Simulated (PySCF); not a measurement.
# Finite-field polarisability of Xe (xenon, neutral)

[Xe], closed-shell 1S. All numbers are calculated (PySCF 2.14, scalar relativity through the core potential, in aug-cc-pwCVTZ-PP with ECP28MDF). Frozen: 4s2 4p6 4d10. Energy changes in a uniform field (μhartree):

```tsv
axis	F (au)	HF	MP2	CCSD	CCSD(T)
x	0.0027	-96.971	-99.513	-99.463	-99.982
x	0.0054	-387.975	-398.156	-397.954	-400.034
```

Question: Derive α along x at CCSD(T) from the two fields.

Answer: With ΔE = −αF²/2 − γF⁴/24, α = −(16 ΔE(F) − ΔE(2F))/(6F²) = 27.43 bohr³.

Question: And the mean polarisability at each level?

Answer: HF 26.60, MP2 27.30, CCSD 27.29, CCSD(T) 27.43 bohr³. Reference: 27.32 ± 0.2 bohr³ (recommended; Schwerdtfeger and Nagle, table of static dipole polarizabilities (2023 update)).
